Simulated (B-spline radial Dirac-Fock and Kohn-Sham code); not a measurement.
**Successive ionisation energies of meitnerium: Dirac-Fock against NIST**

The computed values come from a B-spline atomic structure program: ΔSCF Dirac-Fock with Breit, self-energy and vacuum polarisation, finite nucleus, configuration average. Each value is the difference of the configuration-average energies of two neighbouring ions in their tabulated ground configurations. Correlation and solid-state effects are left out. NIST's values refer to the lowest levels; many for high charge states are themselves semi-empirical or theoretical. Where a p, d or f shell is open in either ion the computed value averages over both j values and all terms, while the table refers to the lowest levels; that difference holds spin-orbit splitting (largest in heavy or highly charged ions), term energies where several electrons share open shells, and correlation, and it can reach 10 % or more.

```csv
ion,configuration,computed (eV),NIST (eV),kind,NIST − computed (eV)
Mt⁶⁸⁺,[Kr] 4d5,4983.0,4920 ± 50,theoretical,-63.01
Mt⁶⁹⁺,[Kr] 4d4,5078.2,5160 ± 50,theoretical,+81.79
Mt⁷⁰⁺,[Kr] 4d3,5174.0,5250 ± 60,theoretical,+75.95
Mt⁷¹⁺,[Kr] 4d2,5270.5,5360 ± 60,theoretical,+89.48
Mt⁷²⁺,[Kr] 4d1,5367.6,5450 ± 70,theoretical,+82.37
Mt⁷³⁺,[Ar] 3d10 4s2 4p6,6108.1,5840 ± 90,theoretical,-268.06
Mt⁷⁴⁺,[Ar] 3d10 4s2 4p5,6205.5,5930 ± 90,theoretical,-275.47
Mt⁷⁵⁺,[Ar] 3d10 4s2 4p4,6303.4,6030 ± 100,theoretical,-273.39
Mt⁷⁶⁺,[Ar] 3d10 4s2 4p3,6401.8,6130 ± 110,theoretical,-271.81
Mt⁷⁷⁺,[Ar] 3d10 4s2 4p2,6500.7,7030 ± 120,theoretical,+529.27
Mt⁷⁸⁺,[Ar] 3d10 4s2 4p1,6600.1,7150 ± 120,theoretical,+549.85
Mt⁷⁹⁺,[Ar] 3d10 4s2,7435.9,7430 ± 140,theoretical,-5.93
Mt⁸⁰⁺,[Ar] 3d10 4s1,7546.7,7550 ± 150,theoretical,+3.35
Mt⁸¹⁺,[Ar] 3d10,11625.8,11460 ± 160,theoretical,-165.82
Mt⁸²⁺,[Ar] 3d9,11840.9,11660 ± 170,theoretical,-180.86
```

Question: Where in this range is the largest relative jump, and why?

Answer: From Mt⁸⁰⁺ (7546.7 eV) to Mt⁸¹⁺ (11625.8 eV), a factor of 1.54. The configuration goes from [Ar] 3d10 4s1 to [Ar] 3d10, so the next electron comes out of a deeper subshell.
